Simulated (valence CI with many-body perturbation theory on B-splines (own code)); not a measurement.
## E1 line list for Cn8+

Calculated by configuration interaction combined with many-body perturbation theory (CI+MBPT): four valence electrons over a frozen Dirac-Fock core [Rn] 5f14, radial functions for each j: 7 s, 7 p, 8 d, 6 f, 4 g, 1 h, with the one-electron correlation potential Σ1, the two-electron term Σ2, the three-electron term Σ3, Breit, model QED; selected CI, second order for the rest, scaled by the run's own slope (own B-spline code, finite nucleus).

No measured levels were compared; by estimate terms of the open shell hold to 2 to 4 % of their energy, and close levels can change places; different configurations can be misplaced against each other by 1,000 to 8,000 cm⁻¹. The list stops below the first excitations out of the core. The start configuration was taken from a lighter ion of the sequence.

Lines 1 to 50 of 503 in falling wavelength, among levels below 305460 cm⁻¹, chosen from the strongest by gf and those to the six lowest levels. Wavelengths and rates use the calculated energies, so an error of 2000 cm⁻¹ moves a line at 6052 Å by 12 % and its rate by three times that or more. Electric multipoles are in the length gauge, E1 and E2 with the static RPA response of the core. Weak lines are less certain than strong ones. Lines between different terms over intervals too small for the method are left out, as are lines whose strength nearly cancels. The highest levels of a list are the least certain.

Levels are named by their leading jj configuration (3d3/2^4 stands for four electrons in 3d with j = 3/2), which in mixed levels can hold well under half, so a name can repeat and another be missing. Letters in brackets count levels of one name in rising energy.

```tsv
λ vac (Å)	Upper	Lower	A (s⁻¹)	log gf	Branch %
6052	(6d3/2 6d5/2 7s^2) J=2	(6d3/2^2 6d5/2 7p1/2) J=2 [c]	2.00e+04	-3.26	1.2
5635	(6d3/2 6d5/2 7s^2) J=3	(6d3/2^2 6d5/2 7p1/2) J=4 [b]	5.30e+04	-2.75	5.9
4721	(6d3/2 6d5/2 7s^2) J=3	(6d3/2^2 6d5/2 7p1/2) J=3 [b]	7.49e+04	-2.76	8.4
3907	(6d3/2 6d5/2 7s^2) J=3	(6d3/2^2 6d5/2 7p1/2) J=2 [b]	2.54e+05	-2.39	28.3
3754	(6d3/2^2 7s^2) J=2	(6d3/2^3 7p1/2) J=1	3.02e+05	-2.50	32.7
3538	(6d3/2 6d5/2 7s^2) J=3	(6d3/2^2 6d5/2 7p1/2) J=4 [a]	1.26e+05	-2.78	14.1
3369	(6d3/2 6d5/2 7s^2) J=2	(6d3/2^2 6d5/2 7p1/2) J=1 [b]	3.97e+05	-2.47	23.8
3113	(6d3/2^3 7p1/2) J=2	(6d3/2^2 6d5/2 7s) J=2 [c]	4.96e+04	-3.44	0.0
3091	(6d3/2 6d5/2 7s^2) J=2	(6d3/2^2 6d5/2 7p1/2) J=3 [b]	7.01e+05	-2.30	42.1
3003	(6d3/2 6d5/2^2 7p1/2) J=3	(6d5/2^3 7s) J=2 [b]	3.15e+04	-3.53	0.0
2942	(6d3/2^2 6d5/2 7p1/2) J=3 [a]	(6d3/2 6d5/2^2 7s) J=3 [d]	3.90e+04	-3.45	0.0
2824	(6d3/2^2 7s^2) J=2	(6d3/2^3 7p1/2) J=2	6.08e+05	-2.44	65.9
2746	(6d3/2 6d5/2 7s^2) J=3	(6d3/2^2 6d5/2 7p1/2) J=3 [a]	2.91e+05	-2.64	32.5
2736	(6d3/2 6d5/2 7s^2) J=3	(6d3/2^2 6d5/2 7p1/2) J=2 [a]	3.92e+04	-3.51	4.4
2463	(6d3/2^2 6d5/2 7p1/2) J=3 [b]	(6d3/2 6d5/2^2 7s) J=2 [d]	1.12e+05	-3.15	0.0
2450	(6d3/2 6d5/2^2 7p1/2) J=4	(6d5/2^3 7s) J=3	1.07e+05	-3.06	0.0
2445	(6d3/2^3 7p1/2) J=1	(6d3/2^2 6d5/2 7s) J=2 [c]	6.02e+04	-3.79	0.0
2433	(6d3/2 6d5/2^2 7p1/2) J=3	(6d5/2^3 7s) J=3	4.30e+04	-3.57	0.0
2373	(6d3/2^2 6d5/2 7p1/2) J=4 [a]	(6d3/2 6d5/2^2 7s) J=3 [d]	2.95e+05	-2.65	0.0
2365	(6d3/2^2 6d5/2 7p1/2) J=2 [a]	(6d3/2 6d5/2^2 7s) J=2 [b]	2.93e+05	-2.91	0.0
2358	(6d3/2^2 6d5/2 7p1/2) J=3 [a]	(6d3/2 6d5/2^2 7s) J=2 [b]	1.00e+05	-3.23	0.0
2231	(6d3/2^2 6d5/2 7p1/2) J=2 [b]	(6d3/2 6d5/2^2 7s) J=3 [d]	4.79e+04	-3.75	0.0
2226	(6d3/2^2 6d5/2 7p1/2) J=3 [a]	(6d3/2 6d5/2^2 7s) J=3 [c]	6.70e+04	-3.46	0.0
2186	(6d3/2^2 6d5/2 7p1/2) J=3 [c]	(6d5/2^3 7s) J=4	1.51e+05	-3.12	0.0
2145	(6d3/2^2 6d5/2 7p1/2) J=1 [a]	(6d3/2 6d5/2^2 7s) J=2 [b]	6.00e+05	-2.91	0.0
2131	(6d3/2^2 6d5/2 7p1/2) J=2 [a]	(6d3/2 6d5/2^2 7s) J=1 [b]	1.09e+06	-2.43	0.0
2130	(6d3/2^2 7s^2) J=0	(6d3/2^3 7p1/2) J=1	3.45e+06	-2.63	99.2
2109	(6d3/2 6d5/2^2 7p1/2) J=3	(6d5/2^3 7s) J=2 [a]	2.52e+05	-2.93	0.0
2107	(6d3/2^2 6d5/2 7p1/2) J=1 [a]	(6d3/2 6d5/2^2 7s) J=0	1.06e+06	-2.67	0.0
2096	(6d3/2 6d5/2 7s^2) J=2	(6d3/2^2 6d5/2 7p1/2) J=2 [a]	3.81e+05	-2.90	22.8
2031	(6d3/2^2 6d5/2 7p1/2) J=3 [b]	(6d3/2 6d5/2^2 7s) J=3 [d]	1.21e+05	-3.28	0.0
1973	(6d3/2^2 6d5/2 7p1/2) J=2 [a]	(6d3/2 6d5/2^2 7s) J=3 [b]	5.21e+05	-2.82	0.0
1951	(6d3/2^2 6d5/2 7p1/2) J=1 [a]	(6d3/2 6d5/2^2 7s) J=1 [b]	4.17e+05	-3.15	0.0
1917	(6d3/2 6d5/2^2 7p1/2) J=0	(6d5/2^3 7s) J=1	2.64e+06	-2.84	0.0
1914	(6d3/2^2 6d5/2 7p1/2) J=5	(6d3/2 6d5/2^2 7s) J=4 [c]	8.32e+05	-2.30	0.0
1905	(6d3/2^2 6d5/2 7p1/2) J=3 [b]	(6d3/2 6d5/2^2 7s) J=2 [c]	2.12e+05	-3.09	0.0
1903	(6d3/2^3 7p1/2) J=2	(6d3/2^2 6d5/2 7s) J=1 [b]	2.62e+06	-2.15	0.2
1902	(6d3/2^2 6d5/2 7p1/2) J=4 [a]	(6d3/2 6d5/2^2 7s) J=5 [b]	4.49e+05	-2.66	0.0
1899	(6d3/2^2 6d5/2 7p1/2) J=4 [b]	(6d3/2 6d5/2^2 7s) J=3 [d]	5.66e+04	-3.56	0.0
1884	(6d3/2^2 6d5/2 7p1/2) J=4 [a]	(6d3/2 6d5/2^2 7s) J=3 [c]	2.99e+05	-2.84	0.0
1879	(6d3/2^2 6d5/2 7p1/2) J=2 [b]	(6d3/2 6d5/2^2 7s) J=2 [b]	8.78e+05	-2.63	0.0
1870	(6d3/2^2 6d5/2 7p1/2) J=0	(6d3/2 6d5/2^2 7s) J=1 [b]	9.33e+05	-3.31	0.0
1844	(6d3/2^2 6d5/2 7p1/2) J=5	(6d3/2 6d5/2^2 7s) J=5 [b]	8.80e+05	-2.31	0.0
1833	(6d3/2^3 7p1/2) J=2	(6d3/2^2 6d5/2 7s) J=3 [b]	1.56e+05	-3.41	0.0
1820	(6d3/2 6d5/2^2 7p1/2) J=4	(6d5/2^3 7s) J=4	5.08e+05	-2.64	0.0
1810	(6d3/2 6d5/2^2 7p1/2) J=3	(6d5/2^3 7s) J=4	2.95e+06	-1.99	0.0
1781	(6d3/2^2 6d5/2 7p1/2) J=3 [a]	(6d3/2 6d5/2^2 7s) J=2 [a]	1.02e+06	-2.47	0.0
1772	(6d3/2^2 6d5/2 7p1/2) J=2 [c]	(6d3/2 6d5/2^2 7s) J=2 [d]	1.18e+06	-2.56	0.0
1769	(6d3/2^2 6d5/2 7p1/2) J=2 [a]	(6d3/2 6d5/2^2 7s) J=1 [a]	1.17e+05	-3.56	0.0
1742	(6d3/2^3 7p1/2) J=2	(6d3/2^2 6d5/2 7s) J=2 [b]	3.82e+06	-2.06	0.2
```

Cost: the calculation behind this took 3.5 min of wall time on one thread of Intel Xeon at 2.3 GHz. The host was shared, so the time is rough.
